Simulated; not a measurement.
B3C. The state is a doublet with charge 0. Geometry r2SCAN-D4/def2-TZVP; atoms count from 1.

```xyz
4

B     0.3871    0.8218    0.0190
B    -0.4775   -0.7638   -0.1186
B     0.8079   -0.5179    0.8893
C    -0.7175    0.4598   -0.7897
```

The charge 0 doublet is spin-contaminated (final ⟨S²⟩ up to 1.01, 0.75 for a pure state). The structure comes from a short search, and lower isomers may exist.

Q: Estimate the Mulliken populations from the PBE0/def2-TZVP orbitals of the program.

A: 
```tsv
atom	charge (e)	spin (α − β)
B1	-0.09	0.41
B2	-0.09	0.41
B3	0.01	0.71
C4	0.18	-0.53
```
Mulliken values depend strongly on the basis.

Q: Where does the spin sit?

A: Summed by element: B 1.53, C -0.53, of 1 unpaired in all. Largest on single atoms: B3 0.71, C4 -0.53, B1 0.41.

Q: And the Mayer bond orders between heavy atoms (over 0.3)?

A: B1–B2 0.66 (1.81 Å); B1–B3 1.11 (1.65 Å); B1–C4 1.60 (1.42 Å); B2–B3 1.11 (1.65 Å); B2–C4 1.60 (1.42 Å).
